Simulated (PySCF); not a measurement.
C6H18Al2, quintet, at a GFN2-xTB geometry of the parent state (such geometries of metal compounds can be far from the true shape) (a higher spin typed on purpose: for a closed-shell molecule this is an excited state); R2SCAN/STO-3G in PySCF.

PySCF was given this input:
```python
from pyscf import gto, scf, dft

mol = gto.Mole()
mol.atom = '''
    Al    1.30599286   -0.08017043    0.01531952
    Al   -1.30736657    0.08023569    0.00588035
    C     0.00057268    1.71120232   -0.42557750
    H     0.86744926    2.19976684    0.04693203
    H    -0.82879450    2.41348977   -0.24263671
    H     0.18047921    1.76550910   -1.50893771
    C     1.89649840    0.01391851    1.91168288
    H     1.99810478   -0.96473637    2.39113939
    H     1.23044911    0.59948281    2.55325096
    H     2.88311713    0.48529869    1.98551552
    C     2.64066906   -0.01671190   -1.46120642
    H     3.37124156   -0.82816706   -1.36730248
    H     3.23062863    0.90714505   -1.45569230
    H     2.22105639   -0.10462188   -2.46943529
    C     0.00123207   -1.70726679   -0.44013061
    H    -0.86805000   -2.19964010    0.02397886
    H     0.82957574   -2.41122777   -0.25911420
    H    -0.17327223   -1.75234429   -1.52479733
    C    -1.90585777   -0.03170777    1.89851792
    H    -2.87645765   -0.53576786    1.96889671
    H    -2.04230282    0.94360784    2.37617745
    H    -1.22317578   -0.59380582    2.54360432
    C    -2.63190575    0.03050754   -1.48011790
    H    -3.22091924   -0.89390715   -1.48852803
    H    -2.20460380    0.12908879   -2.48414934
    H    -3.36391944    0.84032987   -1.38351006
'''
mol.basis = 'sto-3g'
mol.spin = 4
mol.verbose = 4
mol.build()

mf = dft.UKS(mol)
mf.xc = 'r2scan'
mf.kernel()
```

The log (banner, timings and long lists left out):

```
PySCF version 2.14.0

[INPUT] verbose = 4
[INPUT] num. atoms = 26
[INPUT] num. electrons = 80
[INPUT] charge = 0
[INPUT] spin (= nelec alpha-beta = 2S) = 4
[INPUT] symmetry False subgroup None
[INPUT] Mole.unit = angstrom
[INPUT] Symbol           X                Y                Z      unit          X                Y                Z       unit  Magmom
[INPUT]  1 Al     1.305992860000  -0.080170430000   0.015319520000 AA    2.467968826037  -0.151500155989   0.028949697160 Bohr   0.0
[INPUT]  2 Al    -1.307366570000   0.080235690000   0.005880350000 AA   -2.470564761712   0.151623479516   0.011112251017 Bohr   0.0
[INPUT]  3 C      0.000572680000   1.711202320000  -0.425577500000 AA    0.001082208357   3.233703728520  -0.804224919777 Bohr   0.0
[INPUT]  4 H      0.867449260000   2.199766840000   0.046932030000 AA    1.639241528357   4.156956865500   0.088688683170 Bohr   0.0
[INPUT]  5 H     -0.828794500000   2.413489770000  -0.242636710000 AA   -1.566194618546   4.560834669740  -0.458516929666 Bohr   0.0
[INPUT]  6 H      0.180479210000   1.765509100000  -1.508937710000 AA    0.341056278078   3.336328669427  -2.851479010928 Bohr   0.0
[INPUT]  7 C      1.896498400000   0.013918510000   1.911682880000 AA    3.583862571676   0.026302171962   3.612557080220 Bohr   0.0
[INPUT]  8 H      1.998104780000  -0.964736370000   2.391139390000 AA    3.775870802384  -1.823087521707   4.518598572760 Bohr   0.0
[INPUT]  9 H      1.230449110000   0.599482810000   2.553250960000 AA    2.325211828115   1.132858327285   4.824945041683 Bohr   0.0
[INPUT] 10 H      2.883117130000   0.485298690000   1.985515520000 AA    5.448301760742   0.917081612710   3.752080548873 Bohr   0.0
[INPUT] 11 C      2.640669060000  -0.016711900000  -1.461206420000 AA    4.990141309013  -0.031580914021  -2.761279945256 Bohr   0.0
[INPUT] 12 H      3.371241560000  -0.828167060000  -1.367302480000 AA    6.370723248151  -1.565008928786  -2.583827216639 Bohr   0.0
[INPUT] 13 H      3.230628630000   0.907145050000  -1.455692300000 AA    6.105003320879   1.714255699755  -2.750859768638 Bohr   0.0
[INPUT] 14 H      2.221056390000  -0.104621880000  -2.469435290000 AA    4.197188284315  -0.197706699837  -4.666556380436 Bohr   0.0
[INPUT] 15 C      0.001232070000  -1.707266790000  -0.440130610000 AA    0.002328274866  -3.226266654665  -0.831726311938 Bohr   0.0
[INPUT] 16 H     -0.868050000000  -2.199640100000   0.023978860000 AA   -1.640376762429  -4.156717361611   0.045313478179 Bohr   0.0
[INPUT] 17 H      0.829575740000  -2.411227770000  -0.259114200000 AA    1.567670948183  -4.556560109246  -0.489654872986 Bohr   0.0
[INPUT] 18 H     -0.173272230000  -1.752344290000  -1.524797330000 AA   -0.327437059693  -3.311450784045  -2.881449349168 Bohr   0.0
[INPUT] 19 C     -1.905857770000  -0.031707770000   1.898517920000 AA   -3.601549217674  -0.059919001321   3.587678911379 Bohr   0.0
[INPUT] 20 H     -2.876457650000  -0.535767860000   1.968896710000 AA   -5.435717167410  -1.012454521744   3.720675549457 Bohr   0.0
[INPUT] 21 H     -2.042302820000   0.943607840000   2.376177450000 AA   -3.859392993227   1.783160386592   4.490324603867 Bohr   0.0
[INPUT] 22 H     -1.223175780000  -0.593805820000   2.543604320000 AA   -2.311467226401  -1.122130370973   4.806715534061 Bohr   0.0
[INPUT] 23 C     -2.631905750000   0.030507540000  -1.480117900000 AA   -4.973581053168   0.057650895334  -2.797017463066 Bohr   0.0
[INPUT] 24 H     -3.220919240000  -0.893907150000  -1.488528030000 AA   -6.086655232942  -1.689239694290  -2.812910305438 Bohr   0.0
[INPUT] 25 H     -2.204603800000   0.129088790000  -2.484149340000 AA   -4.166097395175   0.243942458851  -4.694361905119 Bohr   0.0
[INPUT] 26 H     -3.363919440000   0.840329870000  -1.383510060000 AA   -6.356886446700   1.587993308591  -2.614455103981 Bohr   0.0

nuclear repulsion = 535.656794882621
number of shells = 46
number of NR pGTOs = 198
number of NR cGTOs = 66
basis = sto-3g
ecp = {}

******** <class 'pyscf.dft.uks.UKS'> ********
method = UKS
initial guess = minao
damping factor = 0
level_shift factor = 0
DIIS = <class 'pyscf.scf.diis.CDIIS'>
diis_start_cycle = 1
diis_space = 8
diis_damp = 0
SCF conv_tol = 1e-09
SCF conv_tol_grad = None
SCF max_cycles = 50
direct_scf = True
direct_scf_tol = 1e-13
number electrons alpha = 42  beta = 38
XC library pyscf.dft.libxc version 7.1.2
    S. Lehtola, C. Steigemann, M. J. T. Oliveira, and M. A. L. Marques,  SoftwareX 7, 1–5 (2018)
XC functionals = r2scan
    J. W. Furness, A. D. Kaplan, J. Ning, J. P. Perdew, and J. Sun,  J. Phys. Chem. Lett. 11, 8208–8215 (2020)
    J. W. Furness, A. D. Kaplan, J. Ning, J. P. Perdew, and J. Sun,  J. Phys. Chem. Lett. 11, 9248–9248 (2020)
    J. W. Furness, A. D. Kaplan, J. Ning, J. P. Perdew, and J. Sun,  J. Phys. Chem. Lett. 11, 8208–8215 (2020)
    J. W. Furness, A. D. Kaplan, J. Ning, J. P. Perdew, and J. Sun,  J. Phys. Chem. Lett. 11, 9248–9248 (2020)
radial grids:
    Treutler-Ahlrichs [JCP 102, 346 (1995); DOI:10.1063/1.469408] (M4) radial grids

becke partition: Becke, JCP 88, 2547 (1988); DOI:10.1063/1.454033
pruning grids: <function nwchem_prune>
grids dens level: 3
symmetrized grids: False
atomic radii adjust function: <function treutler_atomic_radii_adjust>
small_rho_cutoff = 0
Set gradient conv threshold to 3.16228e-05
tot grids = 299616
init E= -714.975808403345

cycle= 1 E= -714.832260096018  delta_E= 0.144  |g|= 0.411  |ddm|= 4.58

cycle= 2 E= -714.775244675988  delta_E= 0.057  |g|= 0.46  |ddm|= 1.83

cycle= 3 E= -714.741102482672  delta_E= 0.0341  |g|= 0.395  |ddm|= 1.93

cycle= 4 E= -714.901488509783  delta_E= -0.16  |g|= 0.174  |ddm|= 1.19

cycle= 5 E= -714.913410364545  delta_E= -0.0119  |g|= 0.155  |ddm|= 1.05

cycle= 6 E= -714.942877493621  delta_E= -0.0295  |g|= 0.0604  |ddm|= 0.628

cycle= 7 E= -714.94442609336  delta_E= -0.00155  |g|= 0.0448  |ddm|= 0.31

cycle= 8 E= -714.946769154834  delta_E= -0.00234  |g|= 0.0123  |ddm|= 0.12

cycle= 9 E= -714.946349576912  delta_E= 0.00042  |g|= 0.0213  |ddm|= 0.0974

cycle= 10 E= -714.946951486244  delta_E= -0.000602  |g|= 0.00209  |ddm|= 0.0728

cycle= 11 E= -714.946945104785  delta_E= 6.38e-06  |g|= 0.00297  |ddm|= 0.0136

cycle= 12 E= -714.946911967732  delta_E= 3.31e-05  |g|= 0.00575  |ddm|= 0.00944

cycle= 13 E= -714.946910916572  delta_E= 1.05e-06  |g|= 0.00581  |ddm|= 0.000729

cycle= 14 E= -714.946955732283  delta_E= -4.48e-05  |g|= 0.000922  |ddm|= 0.0198

cycle= 15 E= -714.946954228813  delta_E= 1.5e-06  |g|= 0.00134  |ddm|= 0.00666

cycle= 16 E= -714.946956436006  delta_E= -2.21e-06  |g|= 0.000433  |ddm|= 0.00558

cycle= 17 E= -714.946956671535  delta_E= -2.36e-07  |g|= 9.65e-05  |ddm|= 0.00103

cycle= 18 E= -714.946956672214  delta_E= -6.78e-10  |g|= 9.88e-05  |ddm|= 0.000239

cycle= 19 E= -714.946956681129  delta_E= -8.92e-09  |g|= 4.49e-05  |ddm|= 0.00026

cycle= 20 E= -714.946956683538  delta_E= -2.41e-09  |g|= 1.3e-05  |ddm|= 0.000103

cycle= 21 E= -714.94695668324  delta_E= 2.97e-10  |g|= 1.94e-05  |ddm|= 3.38e-05

Extra cycle  E= -714.94695563232  delta_E= 1.05e-06  |g|= 0.000881  |ddm|= 0.00282
SCF not converged.
SCF energy = -714.94695563232 after 50 cycles  <S^2> = 6.0090243  2S+1 = 5.0036084
```

The run did not converge; its last values are not results.
